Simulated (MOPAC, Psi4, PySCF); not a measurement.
Two rigid molecules brought together: F6Se ··· HCl (SMILES F[Se](F)(F)(F)(F)F and Cl). Monomers: optimised at B3LYP-D3(BJ) (def2-TZVP), held rigid. Orientation: lowest of the rigid-body minima from ten starts at GFN2-xTB. R is the distance of the centres of mass, along which the second monomer moves.

Geometry at R = 3.67 Å (first 7 atoms: monomer A):
```
9

F      0.7747    -0.4944    -1.4361
Se     0.0000     0.0000     0.0000
F      1.3569    -0.4970     0.9042
F     -0.6799    -1.5544     0.1670
F     -1.3569     0.4972    -0.9039
F      0.6802     1.5544    -0.1673
F     -0.7750     0.4943     1.4360
Cl    -3.4658    -0.6973     0.8596
H     -4.6880    -0.9901     1.1129
```

Levels: SAPT0/jun-cc-pVDZ, frozen core (Psi4); RKS-M06-2X/6-31G* = restricted M06-2X/6-31G*, spherical d, no counterpoise correction in PySCF 2.14.0; RHF/LANL2DZ = PySCF with restricted Hartree-Fock/LANL2DZ, with its core potentials past Ne, no counterpoise correction; RKS-B3LYP/6-31G* = restricted B3LYP/6-31G*, spherical d, no counterpoise correction in PySCF; PM6, restricted, heats of formation (MOPAC).

Interaction energies in kcal/mol (negative: bound); R is the distance of the centres of mass, d the F4···Cl8 distance.

```
R / Å  d / Å  SAPT0/jun-cc-pVDZ  RKS-M06-2X/6-31G*  RHF/LANL2DZ  RKS-B3LYP/6-31G*   PM6
-----  -----  -----------------  -----------------  -----------  ----------------  ----
3.29    2.67              11.82               5.37        12.80              9.34  3.06
3.50    2.85               5.38               0.66         6.00              3.41  0.02
3.67    3.00               2.72              -0.80         3.18              1.05  0.14
3.88    3.18               1.06              -1.33         1.39             -0.24  0.98
4.07    3.36               0.36              -1.34         0.60             -0.60  1.36
4.33    3.59              -0.03              -1.11         0.11             -0.54  1.28
4.68    3.92              -0.15              -0.66        -0.06             -0.25  0.96
5.20    4.41              -0.12              -0.19        -0.06             -0.02  0.70
5.87    5.05              -0.07              -0.02        -0.03              0.01  0.49
6.89    6.04              -0.03               0.00        -0.02              0.00  0.29
8.18    7.30              -0.01               0.00        -0.01              0.00  0.17
```

Lowest grid point: SAPT0/jun-cc-pVDZ -0.15 kcal/mol at R = 4.68 Å; RKS-M06-2X/6-31G* -1.34 kcal/mol at R = 4.07 Å; RHF/LANL2DZ -0.06 kcal/mol at R = 4.68 Å; RKS-B3LYP/6-31G* -0.60 kcal/mol at R = 4.07 Å; PM6 0.02 kcal/mol at R = 3.50 Å.
